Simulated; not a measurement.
The numbers below are computed, except where a source is named.
Species: Po I. Configuration: [Hg] 6p4 (the NIST ground configuration).

Code: a radial shooting solver on a logarithmic mesh with Libxc functionals. Model: Dirac Kohn-Sham, BLYP, spin-unpolarised, spherical densities, point nucleus; open shells fill j = l - 1/2 first.

Energy parts (eV):
part                       energy
total                  -605424.40
kinetic                 711678.02
electron-nucleus      -1538054.63
Hartree                 232061.61
exchange-correlation    -11109.41

Orbitals (lengths in bohr, moments of r in powers of bohr; r(max) is where P^2 peaks):
| orbital | occ. | eigenvalue (eV) | r(max) |
|---|---|---|---|
| 1s1/2 | 2 | -93121.97 | 0.009468 |
| 2s1/2 | 2 | -16790.26 | 0.05545 |
| 2p1/2 | 2 | -16137.06 | 0.04040 |
| 2p3/2 | 4 | -13679.36 | 0.04835 |
| 3s1/2 | 2 | -4073.438 | 0.1561 |
| 3p1/2 | 2 | -3778.500 | 0.1452 |
| 3p3/2 | 4 | -3226.322 | 0.1612 |
| 3d3/2 | 4 | -2745.661 | 0.1249 |
| 3d5/2 | 6 | -2629.095 | 0.1293 |
| 4s1/2 | 2 | -946.3282 | 0.3500 |
| 4p1/2 | 2 | -817.6090 | 0.3471 |
| 4p3/2 | 4 | -680.5862 | 0.3793 |
| 4d3/2 | 4 | -471.9123 | 0.3696 |
| 4d5/2 | 6 | -446.3584 | 0.3793 |
| 4f5/2 | 6 | -174.9320 | 0.3324 |
| 5s1/2 | 2 | -170.5202 | 0.7537 |
| 4f7/2 | 8 | -168.9542 | 0.3368 |
| 5p1/2 | 2 | -125.2114 | 0.7866 |
| 5p3/2 | 4 | -98.0019 | 0.8620 |
| 5d3/2 | 4 | -34.3483 | 0.9821 |
| 5d5/2 | 6 | -30.9111 | 1.012 |
| 6s1/2 | 2 | -16.3284 | 1.791 |
| 6p1/2 | 2 | -6.9901 | 2.100 |
| 6p3/2 | 2 | -4.6221 | 2.407 |

The highest occupied level is 6p3/2 at -4.622 eV. For comparison, the ionisation energy in NIST's Atomic Spectra Database is 8.418 eV (measured). In exact Kohn-Sham theory the highest level is minus the ionisation energy, but local and semilocal functionals leave it too shallow, through self-interaction and a potential that decays too fast; potentials with the right tail come closer.

Beside tabulated values, note that spin-unpolarised runs miss the spin-polarisation part of the exchange energy of open shells.

The calculation behind this took 0.18 s of wall time on one thread of Arm Neoverse V2. The host was shared with other jobs, which can slow a run.
